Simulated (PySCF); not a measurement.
Ionisation and electron attachment of phenoxy radical

Parent: `[O]c1ccccc1` (C6H5O•, doublet). Non-hydrogen atoms are numbered in `[O:1][c:2]1[cH:3][cH:4][cH:5][cH:6][cH:7]1`. These are map numbers, not IUPAC locants.

Computed at ωB97X-D3(BJ)/ma-def2-TZVP // PBE0-D3(BJ)/ma-def2-SVP with PySCF (density fitting, grid level 2). The prefix ma- adds one diffuse s and one diffuse p function on all atoms but H. Zero-point and thermal terms (298.15 K, 1 bar) come from unscaled GFN2-xTB harmonic frequencies, with soft modes damped to free rotors in the entropy. These were taken at the GFN2-xTB minima.

Frontier levels of the parent: HOMO -9.00 eV, LUMO -1.84 eV.

Oxidation to the singlet cation:
* Vertical ionisation energy (electronic): 8.83 eV
* Adiabatic ionisation energy (with zero-point energy): 8.61 eV
* Adiabatic, electronic part: 8.67 eV
* Vertical gap at the product's structure: 8.56 eV
* Inner reorganisation energy (four-point): 277 meV
* Relaxation of product / of parent: 169 / 108 meV
* Largest changes of atomic charge: C5 0.20, O1 0.19, C7 0.13, C3 0.13
* Distances that move most (Å): C2–C3 1.451 → 1.492; C2–C7 1.452 → 1.492; O1–C2 1.247 → 1.208; C6–C7 1.377 → 1.362
* Potential in water: 6.32 V absolute, 1.80 V against Fc+/Fc computed at 4.52 V (solvation -28 → -250 kJ/mol)

Oxidation to the triplet cation:
- Vertical ionisation energy (electronic): 9.96 eV
- Adiabatic ionisation energy (with zero-point energy): 10.00 eV
- Adiabatic, electronic part: 10.09 eV
- Vertical gap at the product's structure: 10.04 eV
- ⟨S²⟩ of the product: 2.036
- Largest spin populations: C7 0.55, C3 0.55, O1 0.50, C6 0.21
- Largest changes of atomic charge: C6 0.17, C4 0.17, C7 0.14, C3 0.14
- Distances that move most (Å): C6–C7 1.377 → 1.368; C3–C4 1.377 → 1.368; C5–C6 1.409 → 1.416; C4–C5 1.409 → 1.416
- Potential in water: 7.55 V absolute, 3.03 V against Fc+/Fc computed at 4.52 V (solvation -28 → -264 kJ/mol)

Reduction to the singlet anion:
* Vertical electron affinity (electronic): 2.10 eV
* Adiabatic electron affinity (with zero-point energy): 2.16 eV
* Adiabatic, electronic part: 2.16 eV
* Vertical gap at the product's structure: 2.24 eV
* Inner reorganisation energy (four-point): 136 meV
* Relaxation of product / of parent: 58 / 79 meV
* Largest changes of atomic charge: O1 -0.29, C5 -0.18, C7 -0.13, C3 -0.13
* Distances that move most (Å): O1–C2 1.247 → 1.261; C3–C4 1.377 → 1.388; C6–C7 1.377 → 1.388; C5–C6 1.409 → 1.404
* Potential in water: 4.42 V absolute, -0.09 V against Fc+/Fc computed at 4.52 V (solvation -28 → -249 kJ/mol)

Vertical electron affinity to the triplet anion: -0.92 eV. This state was not relaxed. The value is negative, so the extra electron is not bound, and the number hangs on the basis.

Solvents are IEF-PCM continua (electrostatics only, gas-phase structures); absolute potentials refer to an electron at rest in vacuum. Fc+/Fc in water, 4.52 V, is ωB97X-D3(BJ)/ma-def2-TZVP on PBE0-D3(BJ)/def2-SVP structures with GFN2-xTB thermal terms. Benchmark calculations put it near 5.0 V in acetonitrile and DMSO, so it is about 0.5 V low, and the value against it can read up to that much too high.

Measured values (NIST Chemistry WebBook, evaluated or the median of agreeing entries): adiabatic ionisation energy 8.56 eV (computed 8.61, difference 0.05); adiabatic electron affinity 2.25 eV (computed 2.16, difference -0.09).

Known limits: the relaxed triplet cation lies 0.14 eV above the vertical state at this level, which can't hold for one state at its own minimum: the two belong to different states, or the structure misses this level's minimum, so vertical and adiabatic values aren't comparable; the value from this structure is no true adiabatic energy.

Differences come from unrounded values, so a last digit can differ from that of the printed terms.

Timing: the PySCF run behind this (12 atoms in its input) took 14 min of wall time on one thread of Arm Neoverse V1, with a peak memory of 1.3 GiB. The host was shared with other jobs.
